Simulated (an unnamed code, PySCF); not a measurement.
B(Cl)2(Et) (C₂H₅BCl₂), SMILES ClB(CC)Cl. Atoms are numbered in the order given.

```xyz
10

B     -0.0427     0.0355     0.2128
Cl     0.4590     1.1004    -1.0877
Cl    -0.2712     0.7452     1.8041
C     -0.2848    -1.4916    -0.0066
C     -0.0709    -2.0473    -1.4071
H     -1.3116    -1.6956     0.3525
H      0.3520    -2.0139     0.7328
H      0.9616    -1.8832    -1.7507
H     -0.7330    -1.5591    -2.1380
H     -0.2689    -3.1287    -1.4462
```
Charge 0, spin multiplicity 1.

Geometry: PBE0-D3(BJ)/def2-SVP. The values are those of a single conformer.

Two levels are set side by side: PBE-D3(BJ)/def2-SVP (unnamed code) and PBE0-D3(BJ)/def2-SVP (unnamed code). Each level has its own optimised geometry; the coordinates shown are those of the second. Frequencies come from the Hessian of PySCF at each geometry. Differences are taken from unrounded values.

```csv
quantity,PBE0-D3(BJ),PBE-D3(BJ),PBE-D3(BJ) minus PBE0-D3(BJ)
mean bond length (Å),1.346,1.354,0.009
bond B1–Cl2 (Å),1.754,1.765,0.011
bond B1–Cl3 (Å),1.757,1.768,0.010
bond B1–C4 (Å),1.562,1.568,0.007
bond C4–C5 (Å),1.522,1.531,0.009
bond C4–H6 (Å),1.107,1.115,0.009
bond C4–H7 (Å),1.107,1.115,0.009
bond C5–H8 (Å),1.100,1.109,0.008
bond C5–H9 (Å),1.100,1.109,0.008
bond C5–H10 (Å),1.100,1.108,0.008
highest harmonic wavenumber (cm⁻¹),3157,3066,-91
mean harmonic wavenumber (cm⁻¹),1316,1275,-41
zero-point energy (kcal/mol),45.16,43.74,-1.42
```

GGA bonds tend to be longer and softer than those of functionals with exact exchange. Differences between two approximate levels are no errors against the true value.
